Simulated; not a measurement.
Fm75+, configuration [Ar] 3d7. Method: scalar-relativistic Kohn-Sham, SCAN, spin-polarised, spherical densities, finite nucleus; open shells are filled with parallel spins first (spin-orbit coupling, left out, can overturn this in heavy ions); meta-GGA in the generalised Kohn-Sham scheme; Fermi nuclear charge, rms radius 5.89 fm (estimated from 0.836 A^(1/3) + 0.57 fm); computed with a radial shooting solver on a logarithmic mesh with Libxc functionals.

Unscreened Slater integrals over Kohn-Sham orbitals (hartree). They are taken over the spin-up orbitals.

F0(3d,3d): 7.6385
F2(3d,3d): 3.9408
F4(3d,3d): 2.5476
F0(3d,3p): 7.1486
F2(3d,3p): 3.4332
G1(3d,3p): 3.6952
G3(3d,3p): 2.4673
F0(3d,3s): 7.2946
G2(3d,3s): 3.1026
F0(3p,3p): 6.8774
F2(3p,3p): 3.4156
F0(3p,3s): 6.9835
G1(3p,3s): 4.5489
F0(3s,3s): 7.1114

Derived for the open shells (J is the average intra-shell exchange parameter used in DFT+U). 3d: Racah B = F2/49 - 5 F4/441 = 0.05154 hartree, C = 35 F4/441 = 0.2022 hartree, C/B = 3.92, F4/F2 = 0.646, J = (F2 + F4)/14 = 0.4635 hartree.

Cost: the run behind this took 0.14 s on one thread (processor not recorded).
